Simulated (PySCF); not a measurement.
Magnetic shielding above rings: a mixed set.

NICS = −σ at a ghost point: NICS(0) at the centroid of the ring atoms, NICS(1) 1 Å to either side along the normal of their mean plane, zz for the tensor component along that normal. Level: GIAO PBE0/pcSseg-1 (PySCF, non-relativistic, gas phase) on the GFN2-xTB geometries, one conformer each. Atom numbers follow the mapped SMILES.

Problem. Order these rings by mean NICS(1)zz, lowest (most negative) first (ppm).
A. ring C5–C6–C7–C8–C9–C10 in `[SiH3:1][p:2]1[pH:3][p:4]1-[c:5]1[cH:6][cH:7][cH:8][cH:9][cH:10]1`
B. ring C2–C3–O4–C5–P6 in `[F:1][c:2]1[cH:3][o:4][cH:5][p:6]1`
C. ring Si3–O4–C5–C6–O7 in `[CH3:1][O:2][SiH:3]1[O:4][CH2:5][CH2:6][O:7]1`
D. ring C4–C5–C9 in `[CH3:1][CH2:2][O:3][C:4]1=[C:5]([O:6][SiH2:7][OH:8])[C@H:9]1[F:10]`
E. ring Si2–O3–C4–C5–C6–O7 in `[OH:1][SiH:2]1[O:3][CH2:4][CH2:5][CH2:6][O:7]1`
F. ring C2–C3–C4–C5–C6–C7 in `[F:1][C@@H:2]1[CH:3]=[CH:4][CH2:5][CH2:6][C@@H:7]1[C:8]([F:9])([F:10])[F:11]`
G. ring C5–P6–C7–C8–S10 in `[CH3:1][O:2][C:3](=[O:4])[c:5]1[p:6][cH:7][c:8]([CH3:9])[s:10]1`

Solution. A (-27.6), B (-24.7), G (-21.4), D (-10.2), C (-4.7), F (1.9), E (2.9).

```
                      SMILES                                                      ring  NICS(0)  NICS(1)  NICS(1)zz  HOMA  rms pucker (Å)  ring atoms with four or more neighbours
     [SiH3]p1[pH]p1-c1ccccc1          6-membered carbocycle; formal bonds all aromatic     -8.6    -11.5      -27.6  1.00            0.00                                        0
                    Fc1cocp1   5-membered ring with O and P; formal bonds all aromatic    -12.8    -10.6      -24.7  0.52            0.00                                        0
           COC(=O)c1pcc(C)s1   5-membered ring with P and S; formal bonds all aromatic     -9.6    -10.3      -21.4  0.75            0.00                                        0
    CCOC1=C(O[SiH2]O)[C@H]1F    3-membered carbocycle; formal bonds 1 double, 2 single    -34.4     -7.4      -10.2     –            0.00                                        1
               CO[SiH]1OCCO1  5-membered ring with 2 O and Si; formal bonds all single     -7.3     -2.5       -4.7     –            0.08                                        3
F[C@@H]1C=CCC[C@@H]1C(F)(F)F    6-membered carbocycle; formal bonds 1 double, 5 single     -1.1     -2.6        1.9     –            0.21                                        4
               O[SiH]1OCCCO1  6-membered ring with 2 O and Si; formal bonds all single     -1.7     -1.1        2.9     –            0.20                                        4
```

NICS(0) gives another order. The isotropic NICS(1) gives another order. HOMA uses Krygowski's 1993 parameters; it is left out where a ring has a four-coordinate atom, a triple bond, no multiple bond or a kind of bond without parameters. NICS(1) and NICS(1)zz are means over the two faces.

Time and hardware: 7 timed runs behind this (PBE0/pcSseg-1 NMR shielding; inputs of 8 to 19 atoms) took 20 to 62 s of wall time each (median 44 s), on one thread of various Arm Neoverse and Intel Xeon processors (where recorded). Some machines were shared, so the times are rough.
